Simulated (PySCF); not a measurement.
Below is a simulated gas-phase C 1s photoelectron spectrum of `C[PH+]1CCC(=O)CC1`.

Every computed line was given a Gaussian of 0.4 eV full width at half maximum and an area set by the number of equivalent atoms; the highest printed point is 100. Level of theory: delta-SCF UKS SCAN, pcX-2 on the ionised atom, pcseg-1 elsewhere, spin-free X2C (PySCF).

binding energy (eV), intensity and a bar:
```
    294.8          0 
    294.9          2 
    295.0          7 ##
    295.1         20 ######
    295.2         43 #############
    295.3         65 ###################
    295.4         69 #####################
    295.5         52 ################
    295.6         29 #########
    295.7         14 ####
    295.8         17 #####
    295.9         38 ###########
    296.0         73 ######################
    296.1        100 ##############################
    296.2         99 ##############################
    296.3         70 #####################
    296.4         35 ###########
    296.5         13 ####
    296.6          3 #
    296.7          1 
    296.8          0 
    296.9          1 
    297.0          3 #
    297.1         10 ###
    297.2         21 ######
    297.3         32 ##########
    297.4         35 ##########
    297.5         27 ########
    297.6         15 ####
    297.7          6 ##
    297.8          2 
    297.9          0
```

**Question.** Count the maxima, the lines and the sites behind this envelope.

**Answer.** The curve has 3 maxima (at 295.4, 296.1 and 297.4 eV). Under it lie 4 lines from 4 inequivalent carbon sites. At this width some lines have no maximum of their own.

**Question.** Decompose the envelope and assign each component. Numbering: `[CH3:1][PH+:2]1[CH2:3][CH2:4][C:5](=[O:6])[CH2:7][CH2:8]1`.

**Answer.** 
```tsv
position (eV)	relative area	line	atoms	environment
295.37	2	C 1s	C4/C7	sp3 carbon next to a carbonyl
296.12	2	C 1s	C3/C8	sp3 carbon bound to phosphorus
296.20	1	C 1s	C1	sp3 carbon bound to phosphorus
297.37	1	C 1s	C5	ketone carbonyl carbon
```

The listed C 1s values span 2.00 eV, from C4/C7 (bonded to 2 C and 2 H) to C5 (bonded to O (double bond) and 2 C). The widest gap between neighbouring values is 1.17 eV, between 296.20 and 297.37 eV.

No satellites, vibrations or lifetime broadening are included. The first atom of each set that the bonding makes equivalent was ionised and stands for the set. The unrestricted hole states depart most from a pure doublet (⟨S²⟩ = 0.75; over 0.85 named) for C 1s of C5 (0.85), which makes this value less certain. The species carries charge +1, so core ionisation leaves charge +2. Geometry: PBE0-D3(BJ)/def2-SVP, one conformer, isolated ion.

The PySCF run behind this (20 atoms in its input) needed 2.7 min on one thread of Arm Neoverse V1, with a peak memory of 0.79 GiB. The host was shared with other jobs, which can slow a run.
